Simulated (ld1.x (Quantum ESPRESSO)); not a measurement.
## Pseudopotential generation for Er: TM, LDA (PZ), fully relativistic.

erbium, norm-conserving Troullier–Martins (Kleinman–Bylander form), made with ld1.x (Quantum ESPRESSO) 7.5 (LDA (PZ), fully relativistic). Core [Kr] 4d10 5s2, reference 4f11.5 5p6 5d0.5 6s2 6p0. Waves: 5p (bound): rc 1.65 bohr; 5d (bound): rc 2.75 bohr; 4f (bound): rc 0.95 bohr; 6s (bound): rc 3.15 bohr. Local part: the s channel. Core correction: none.

Open shells are filled in proportion to 2j + 1 (rel_dist='average').

All-electron outer shells of the reference configuration (LDA (PZ), scalar-relativistic, ld1.x):

| shell | level (eV) | outermost node (bohr) | outermost maximum (bohr) |
| --- | --- | --- | --- |
| 4d | -168.73 | 0.25 | 0.51 |
| 5s | -54.13 | 0.60 | 1.11 |
| 5p | -28.25 | 0.65 | 1.26 |
| 4f | -6.44 | – | 0.51 |
| 6s | -4.32 | 1.50 | 3.22 |
| 5d | -1.69 | 0.73 | 2.00 |
| 6p | -1.32 | 1.84 | 4.56 |

Task: Does this generation succeed?

Result: No. ld1.x (Quantum ESPRESSO) 7.5 stopped with "run_pseudo: Errors in PS-KS equation": the pseudo-atom solver did not find the valence states with the expected number of nodes, which is the usual sign of a ghost state.

Run time: the run behind this lasted 0.66 s of wall time on one thread (processor not recorded).
